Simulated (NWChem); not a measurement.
|  | SMILES | formula | geometry optimised at |
|---|---|---|---|
| A | [CH3][Re](=[O])(=[O])=[O] | CH3O3Re | PBE-D3(BJ)/def2-SVP |
| B | [SiH2]=C | CH4Si | PBE0-D3(BJ)/def2-TZVP |
| C | [O]=[Pb] | PbO, singlet | PBE0-D3(BJ)/def2-TZVP |
| D | [F][Sr][F] | SrF2 | PBE0/def2-SVP |

Q: Rank by dipole moment, lowest first, as NWChem gives it at B3LYP/def2-SVP; def2 core potentials past Kr.

A: B (0.58 D), A (3.32 D), C (4.10 D), D (5.91 D)
